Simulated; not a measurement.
Reactions of C2HFTe, SMILES `FC#C[TeH]`.

Calculated with an electronic-structure code (gas phase, PBE0-D4/def2-TZVP geometries, no zero-point term in ΔE). CCSD(T)/CBS is the MP2 limit (def2-TZVPP, def2-QZVPP) plus CCSD(T) − MP2 in def2-TZVPP, frozen cores. This one scheme is used for every species. Double bonds are as drawn, so ΔE can hold a change between cis and trans. Functionals use def2-TZVPP. def2 core potentials past Kr. For As, Te outer-core shells are correlated without core-valence functions, which leaves a few kJ/mol of doubt a bond. Scalar relativity is left out up to krypton. One conformer a species, not always the lowest.

```csv
reaction,MP2/CBS(def2) (kJ/mol),r2SCAN-D4 (kJ/mol),PBE0-D4 (kJ/mol),CCSD(T)/CBS(def2) (kJ/mol)
`FC#C[TeH]` + `CSBS` → `CSB[TeH]` + `FC#CS`,34,33,31,37
`FC#C[TeH]` + `N[AsH2]` → `N[AsH][TeH]` + `C#CF`,-96,-98,-97,-93
`FC#C[TeH]` + `C[CH2][AlH2]` → `C[CH2][AlH][TeH]` + `C#CF`,-167,-164,-164,-163
`FC#C[TeH]` + `OC[SiH2]CCl` → `ClC[SiH2][TeH]` + `OCC#CF`,-87,-85,-89,-83
`FC#C[TeH]` + NH₃ → `NC#CF` + H₂Te,62,41,35,54
`FC#C[TeH]` + `C/C=N/C` → `C/C=N\C[TeH]` + `C#CF`,11,19,19,14
`FC#C[TeH]` + `BO` → `OB[TeH]` + `C#CF`,-77,-83,-80,-77
`FC#C[TeH]` + `BC1=CCO1` → `[TeH]C1=CCO1` + `BC#CF`,-29,-29,-24,-24
`FC#C[TeH]` + `[CH3][AlH][CH3]` → `[CH3][Al]([CH3])[TeH]` + `C#CF`,-166,-161,-162,-162
`FC#C[TeH]` + `C=[C](N)[AlH2]` → `C=C(N)[TeH]` + `FC#[C][AlH2]`,-70,-67,-59,-66
```

Largest T1 diagnostic: 0.014, for `BC1=CCO1`.

Wall times of runs on species here (3 to 12 atoms): PBE0-D4/def2-TZVPP single point (27 runs), 0.25 to 21 s each; CCSD(T)/def2-TZVPP single point (27 runs), 0.75 s to 15 min each. They ran on 2 to 4 threads of various AMD EPYC, Arm Neoverse and Intel Xeon processors (where recorded). Some hosts were shared with other jobs. The program was a development build.
